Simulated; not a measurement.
Hf3+, 69 electrons, occupied as [Kr] 4d10 4f14 5s2 5p5 5d1 6p1 (not the ground configuration). Calculated with a radial shooting solver on a logarithmic mesh with Libxc functionals: Dirac Kohn-Sham, exchange-only LDA, spin-unpolarised, spherical densities, point nucleus; open shells are shared between the two j in proportion to 2j + 1.

Spin-orbit splittings of the eigenvalues, e(l+1/2) - e(l-1/2), with zeta = 2 splitting/(2l+1) and mean radii in bohr:

shell	occ.	splitting (eV)	zeta (eV)	<r> j=l-1/2	<r> j=l+1/2
2p	6	1191	793.7	0.06614	0.07387
3p	6	255.1	170.1	0.1982	0.2126
3d	10	55.68	22.27	0.1864	0.1908
4p	6	58.56	39.04	0.4748	0.5080
4d	10	10.72	4.288	0.5289	0.5405
4f	14	1.761	0.5032	0.6618	0.6731
5p	5	8.345	5.564	1.236	1.332
5d	1	0.8076	0.3231	1.818	1.860
5f	0	0.02642	0.007547	4.197	4.214
6p	1	1.361	0.9076	3.095	3.275
6d	0	0.1729	0.06917	4.472	4.530
7p	0	0.4825	0.3217	5.929	6.196

The run behind this took 0.24 s on one thread (processor not recorded).
